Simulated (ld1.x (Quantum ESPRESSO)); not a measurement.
Results of a calculation; reference values are marked as such.
Hardness and transferability of assorted potentials

Generated with ld1.x 7.5 (TM, RRKJ, ultrasoft, PAW), atompaw 4.2 or ONCVPSP 4.0.1. The cutoff is in Ry: for ld1.x and atompaw files where the sum of valence levels is converged to 10 mRy in a Bessel basis, for ONCV files where the hardest occupied wave has 1 mHa per electron of residual kinetic energy. The error is the largest all-electron minus pseudo excitation energy over each file’s own four to seven test configurations (ionisations up to +4, promotions, holes and added fractions of an electron), all of which were solved. The labels leave out finer settings (local radius, basis sizes, second energies), which also bear on the numbers. Spin-polarised tests are not counted. The rows are a selection from randomly drawn settings: files with unsolved tests, undetermined cutoffs or missed reference levels are left out.

```csv
element,potential,cutoff (Ry),largest error (meV),bound ghosts
Li,"RRKJ, PBE, fully relativistic, rc 3.10/4.20/4.25 (spd), local d, core correction yes, reference 2s1 2p0",6,-7.5,none
S,"TM, PW91, scalar-relativistic, rc 1.45/1.80/1.65 (spd), local smoothed, core correction no, reference 3s2 3p4",30,+99,none
S,"PAW, PBE, scalar-relativistic, rc 1.55/1.30 (sp), local smoothed, core correction yes, reference 3s2 3p4",15,-96,none
W,"TM, LDA (PZ), scalar-relativistic, rc 2.15/3.15/2.40 (spd), local p, core correction yes, reference 5d4 6s2 6p0",30,-311,none
Fr,"TM, LDA (PZ), scalar-relativistic, rc 3.70/5.46/3.85 (spd), local s, core correction yes, reference 6d0 7s0.5 7p0",6,-5.9,none
```

Q: Fill in the row for Sb: TM, PBEsol, scalar-relativistic, rc 1.50/2.60/2.35 (spd), local s, core correction yes, reference 5s2 5p2.

A: cutoff 50 Ry, largest error -399 meV, bound ghosts: none.

Q: Fill in the row for Zr: RRKJ, PBE, scalar-relativistic, rc 3.05/2.95/2.65 (spd), local s, core correction no, reference 4d2 5s0.5 5p0.

A: cutoff 18 Ry, largest error +252 meV, bound ghosts: none.

Time and hardware: 7 timed runs behind this needed 1 to 7.2 s of wall time each (median 2.5 s), on one thread (processor not recorded).
